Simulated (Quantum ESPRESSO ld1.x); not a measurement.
All-electron atom: the iodine ion I+ in [Kr] 4d10 5s2 5p4 (the NIST ground configuration).

Method: scalar-relativistic Kohn-Sham, PBEsol, spin-unpolarised, spherical densities, point nucleus; computed with ld1.x of Quantum ESPRESSO 7.5.

Energy parts (eV):
total: -193555.1
kinetic: 203157.1
electron-nucleus: -467941.0
Hartree: 76064.9
exchange-correlation: -4836.0

Orbitals (lengths in bohr, moments of r in powers of bohr; r(max) is where P^2 peaks):
| orbital | occ. | eigenvalue (eV) | <1/r> | r(max) |
|---|---|---|---|---|
| 1s | 2 | -32978.4 | 56.82 | 0.018 |
| 2s | 2 | -5103.67 | 13.02 | 0.099 |
| 2p | 6 | -4582.41 | 12.45 | 0.080 |
| 3s | 2 | -1037.51 | 4.665 | 0.286 |
| 3p | 6 | -868.620 | 4.436 | 0.280 |
| 3d | 10 | -615.532 | 4.199 | 0.231 |
| 4s | 2 | -189.909 | 1.887 | 0.680 |
| 4p | 6 | -136.951 | 1.728 | 0.713 |
| 4d | 10 | -59.7540 | 1.442 | 0.779 |
| 5s | 2 | -26.3073 | 0.6792 | 1.69 |
| 5p | 4 | -15.3771 | 0.5552 | 1.99 |

The highest occupied level is 5p at -15.377 eV. The density falls to 0.001 e/bohr^3 at r = 4.18 bohr.

Cost: the run behind this took 1.5 s on one thread (processor not recorded).
